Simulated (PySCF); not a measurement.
Compound: C6H14O2Si.
SMILES: `CO[SiH](OC)C1CCC1`

Torsions of this conformer, `[CH3:1][O:2][SiH:3]([O:4][CH3:5])[CH:6]1[CH2:7][CH2:8][CH2:9]1`: C1–O2–Si3–O4 -54°, O2–Si3–O4–C5 172°, O2–Si3–C6–C7 -46°.

The closed-shell ground state was solved at several levels (PySCF, density fitting, gas phase, non-relativistic). Geometry: PBE0-D3(BJ)/def2-SVP, one conformer, isolated molecule.

```
             level  basis functions  total energy (Eh)  HOMO (eV)  LUMO (eV)  gap (eV)  dipole (D)
     PBE0/pcSseg-1              230          -676.4178      -7.44       1.14      8.58        1.15
CAM-B3LYP/pcSseg-1              230          -676.8154      -8.82       2.03     10.85        1.22
```

**Question.** Estimate the row for wB97X-D/def2-SVPD, a basis of 302 functions; the other rows only guide the guess.

**Answer.** Total energy -676.5678 Eh, HOMO -9.33 eV, LUMO 2.22 eV, gap 11.55 eV, dipole 1.05 D.

**Question.** Over all these levels, which gives the widest orbital gap and which the narrowest?

**Answer.** wB97X-D/def2-SVPD (range-separated hybrid) has the widest, 11.55 eV, and PBE0/pcSseg-1 (global hybrid, 25 % exact exchange) the narrowest, 8.58 eV. Functional and basis both differ between the two, so the spread mixes both effects.

**Question.** How far do the dipole and the HOMO energy spread over the levels?

**Answer.** The dipole runs from 1.05 to 1.22 D (mean 1.14 D) and the HOMO from -9.33 to -7.44 eV.

The pairwise dispersion term of wB97X-D wasn't added to the energies; at a given geometry it leaves orbitals and properties as they are.

Wall time of the runs with 23 atoms in the input: PBE0/pcSseg-1 NMR shielding, 57 s; CAM-B3LYP/pcSseg-1 NMR shielding, 76 s; TDDFT wB97X-D/def2-SVPD, 13 min. They ran on one thread of Arm Neoverse V1. The times give a sense of scale, and aren't a controlled comparison. The hosts were shared with other jobs, which can slow a run.
